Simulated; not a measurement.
The numbers below are computed, except where a source is named.
Correlation energies from several functionals, in hartree. Species: Mc [Rn] 5f14 6d10 7s2 7p3; Li2+ 1s1; Pb2+ [Hg]; Tc31+ [Ne] 3s2. Code: a radial shooting solver on a logarithmic mesh with Libxc functionals. Model: non-relativistic Kohn-Sham, LDA (Slater exchange, Perdew-Wang correlation), spin-polarised, spherical densities, point nucleus. Every spin shell is full or empty, so the densities are truly spherical. Functionals are evaluated on that one density, not self-consistently.

functional	Mc	Li2+	Pb2+	Tc31+
PW92	-12.518	-0.034012	-8.4606	-1.4315
VWN5	-12.566	-0.033947	-8.4950	-1.4367
Wigner	-6.1793	0	-4.3464	-0.66395
Chachiyo	-12.395	-0.033672	-8.3698	-1.4204
PBE	-7.6173	-0.0061751	-4.9789	-0.50051
PBEsol	-8.4605	-0.0085738	-5.5708	-0.60448
LYP	-6.3915	0	-4.3968	-0.60104
P86	-8.5151	0.0043872	-5.5922	-0.77190
PW91	-8.1357	-0.0076928	-5.3422	-0.60753
AM05	-11.885	-0.029701	-7.9774	-1.2937
TPSS	-7.6093	0	-4.9772	-0.50568
revTPSS	-7.6621	0	-5.0177	-0.51284
B95	-9.5411	0	-6.1950	-0.78463
Tao-Mo	-7.4842	0	-4.8703	-0.46312

Time and hardware: 4 timed runs behind this took 0.06 to 0.39 s of wall time each, on one thread of Arm Neoverse V1. The hosts were shared with other jobs, which can slow a run.
